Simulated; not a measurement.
No V, configuration [Rn] 5f12. Calculated with a radial shooting solver on a logarithmic mesh with Libxc functionals: scalar-relativistic Kohn-Sham, exchange-only r2SCAN, spin-polarised, spherical densities, finite nucleus; open shells are filled with parallel spins first (spin-orbit coupling, left out, can overturn this in heavy ions); meta-GGA in the generalised Kohn-Sham scheme; Fermi nuclear charge, rms radius 5.9 fm (estimated from 0.836 A^(1/3) + 0.57 fm).

Local quantities along the radius. ELF = 1/(1 + alpha^2) is the electron localisation function; alpha = (tau - tau_W)/tau_unif compares the Pauli kinetic energy density with that of the uniform gas (summed over spins); r v_xc is r times the local exchange-correlation potential of spin up (hartree bohr, multiplicative part alone); 4 pi r^2 rho is in e/bohr. tau is taken from the large components.

| r (bohr) | ELF | alpha | r v_xc | 4 pi r^2 rho |
|---|---|---|---|---|
| 0.001415 | 0.999 | 0.02485 | -0.2534 | 56.87 |
| 0.001648 | 0.999 | 0.02824 | -0.2759 | 66.45 |
| 0.001918 | 0.999 | 0.03254 | -0.3006 | 76.99 |
| 0.002233 | 0.999 | 0.03810 | -0.3273 | 88.36 |
| 0.0026 | 0.998 | 0.04544 | -0.3561 | 100.3 |
| 0.003027 | 0.997 | 0.05533 | -0.3867 | 112.4 |
| 0.003523 | 0.995 | 0.06896 | -0.4192 | 124.1 |
| 0.004069 | 0.992 | 0.08702 | -0.4515 | 134.3 |
| 0.004737 | 0.987 | 0.1144 | -0.4873 | 143.3 |
| 0.005515 | 0.977 | 0.1550 | -0.5252 | 149.8 |
| 0.00642 | 0.955 | 0.2167 | -0.5651 | 153.0 |
| 0.007474 | 0.911 | 0.3118 | -0.6041 | 152.7 |
| 0.008701 | 0.827 | 0.4580 | -0.6282 | 149.0 |
| 0.01013 | 0.688 | 0.6736 | -0.6098 | 143.0 |
| 0.01179 | 0.521 | 0.9580 | -0.5586 | 136.6 |
| 0.01373 | 0.391 | 1.249 | -0.5591 | 132.5 |
| 0.01585 | 0.337 | 1.403 | -0.6266 | 133.1 |
| 0.01846 | 0.360 | 1.333 | -0.6935 | 140.7 |
| 0.02149 | 0.459 | 1.087 | -0.7549 | 155.5 |
| 0.02501 | 0.594 | 0.8273 | -0.8830 | 175.2 |
| 0.02912 | 0.702 | 0.6517 | -0.9773 | 194.3 |
| 0.0339 | 0.748 | 0.5797 | -1.042 | 205.9 |
| 0.03947 | 0.725 | 0.6159 | -1.079 | 205.1 |
| 0.04594 | 0.619 | 0.7848 | -1.075 | 192.1 |
| 0.05349 | 0.456 | 1.093 | -1.022 | 174.5 |
| 0.06177 | 0.355 | 1.348 | -0.9985 | 164.3 |
| 0.07191 | 0.384 | 1.267 | -1.078 | 168.7 |
| 0.08372 | 0.530 | 0.9411 | -1.320 | 186.2 |
| 0.09746 | 0.667 | 0.7066 | -1.479 | 201.9 |
| 0.1135 | 0.696 | 0.6608 | -1.540 | 198.8 |
| 0.1321 | 0.587 | 0.8386 | -1.457 | 173.8 |
| 0.1538 | 0.388 | 1.256 | -1.314 | 143.8 |
| 0.179 | 0.328 | 1.431 | -1.244 | 131.6 |
| 0.2084 | 0.484 | 1.033 | -1.604 | 141.6 |
| 0.2407 | 0.659 | 0.7190 | -1.816 | 153.0 |
| 0.2802 | 0.711 | 0.6369 | -1.871 | 144.4 |
| 0.3262 | 0.614 | 0.7923 | -1.692 | 112.4 |
| 0.3797 | 0.389 | 1.254 | -1.386 | 77.34 |
| 0.4421 | 0.290 | 1.563 | -1.315 | 58.32 |
| 0.5146 | 0.454 | 1.096 | -1.566 | 55.32 |
| 0.5991 | 0.625 | 0.7743 | -1.768 | 55.20 |
| 0.6974 | 0.625 | 0.7747 | -1.755 | 49.13 |
| 0.8119 | 0.535 | 0.9331 | -1.626 | 38.75 |
| 0.9377 | 0.462 | 1.078 | -1.532 | 29.44 |
| 1.092 | 0.463 | 1.077 | -1.482 | 22.01 |
| 1.271 | 0.516 | 0.9679 | -1.436 | 16.20 |
| 1.479 | 0.546 | 0.9111 | -1.318 | 11.01 |
| 1.722 | 0.502 | 0.9959 | -1.091 | 6.514 |
| 2.005 | 0.368 | 1.312 | -0.7264 | 3.218 |
| 2.334 | 0.185 | 2.099 | -0.5304 | 1.285 |
| 2.717 | 0.056 | 4.122 | -0.3002 | 0.4020 |
| 3.163 | 0.010 | 10.09 | -0.2271 | 0.09523 |
| 3.653 | 0.001 | 29.59 | -0.1391 | 0.01819 |
| 4.253 | 0.000 | 120.4 | -0.06481 | 0.002240 |
| 4.951 | 0.000 | 661.9 | -0.02307 | 0.0001851 |

On this mesh the ELF has minima near r = 0.016, 0.062, 0.18, 0.44, 0.94 bohr, which separate the shells, and maxima near 0.034 (0.75), 0.11 (0.70), 0.28 (0.71), 0.60 (0.63), 1.5 (0.55).

Self-consistent cycle (total energy in hartree, residual of the potential): 1: -36485.68614, 3e+01; 2: -36526.53194, 1e+01; 3: -36535.86756, 2e+00; 4: -36535.66438, 2e+00; 5: -36536.12690, 4e-01; 6: -36536.21148, 8e-02; 7: -36536.21512, 1e-02; 8: -36536.21511, 4e-03; 9: -36536.21512, 8e-05; 10: -36536.21512, 2e-05; 11: -36536.21512, 2e-05; 12: -36536.21512, 3e-06.

The run behind this took 0.42 s (wall time) on one thread (processor not recorded).
